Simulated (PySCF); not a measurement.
Isomers of C5H7F2N, mass 119.055 u with the commonest isotopes. Theory: PBE0/def2-SVPD in PySCF (dipole) on a GFN2-xTB geometry, gas phase. One conformer each, none proved a minimum here; rigid rotors.

**Question.** Order these by rotational constant A, largest first.
A. `[CH3:1][C@@H:2]([F:3])[CH2:4][C@H:5]([F:6])[C:7]#[N:8]` with C1–C2–C4–C5 176°, C2–C4–C5–F6 -68°
B. `[CH3:1][CH2:2][C@H:3]([C:4]#[N:5])[CH:6]([F:7])[F:8]` with C1–C2–C3–C4 -66°, C2–C3–C6–F7 51°
C. `[F:1][CH2:2][C:3]1=[C:4]([F:5])[CH2:6][NH:7][CH2:8]1` with F1–C2–C3–C4 -128°, C3–C4–C6–N7 -12°, C4–C6–N7–C8 19°, C6–N7–C8–C3 -19°, C2–C3–C8–N7 -169°

**Answer.** A (3939 MHz), C (2890 MHz), B (2511 MHz).

**Question.** Order these by rotational constant B, largest first.
A. `[CH3:1][C@@H:2]([F:3])[CH2:4][C@H:5]([F:6])[C:7]#[N:8]` with C1–C2–C4–C5 176°, C2–C4–C5–F6 -68°
B. `[CH3:1][CH2:2][C@H:3]([C:4]#[N:5])[CH:6]([F:7])[F:8]` with C1–C2–C3–C4 -66°, C2–C3–C6–F7 51°
C. `[F:1][CH2:2][C:3]1=[C:4]([F:5])[CH2:6][NH:7][CH2:8]1` with F1–C2–C3–C4 -128°, C3–C4–C6–N7 -12°, C4–C6–N7–C8 19°, C6–N7–C8–C3 -19°, C2–C3–C8–N7 -169°

**Answer.** C (1678 MHz), B (1600 MHz), A (1032 MHz).

**Question.** Order these by radius of gyration √(Σ m r²/M), largest first.
A. `[F:1][CH2:2][C:3]1=[C:4]([F:5])[CH2:6][NH:7][CH2:8]1` with F1–C2–C3–C4 -128°, C3–C4–C6–N7 -12°, C4–C6–N7–C8 19°, C6–N7–C8–C3 -19°, C2–C3–C8–N7 -169°
B. `[CH3:1][C@@H:2]([F:3])[CH2:4][C@H:5]([F:6])[C:7]#[N:8]` with C1–C2–C4–C5 176°, C2–C4–C5–F6 -68°
C. `[CH3:1][CH2:2][C@H:3]([C:4]#[N:5])[CH:6]([F:7])[F:8]` with C1–C2–C3–C4 -66°, C2–C3–C6–F7 51°

**Answer.** B (2.180 Å), C (1.996 Å), A (1.968 Å).

```csv
SMILES,point group,Ia (u·Å²),Ib (u·Å²),Ic (u·Å²),κ,μa (D),μb (D),μc (D)
FCC1=C(F)CNC1,C1,174.88,301.21,445.92,-0.38,0.77,0.05,0.33
CC[C@H](C#N)C(F)F,C1,201.26,315.78,431.47,-0.36,0.48,2.53,1.29
C[C@@H](F)C[C@H](F)C#N,C1,128.31,489.61,513.19,-0.97,3.49,0.06,1.04
```

Cost: 3 timed runs behind this (TDDFT PBE0/def2-SVPD; inputs of 15 atoms) needed 42 to 80 s of wall time each, on one thread of Arm Neoverse N1 or Intel Xeon at 2.7 GHz (where recorded). Some hosts were shared with other jobs, which can slow a run.
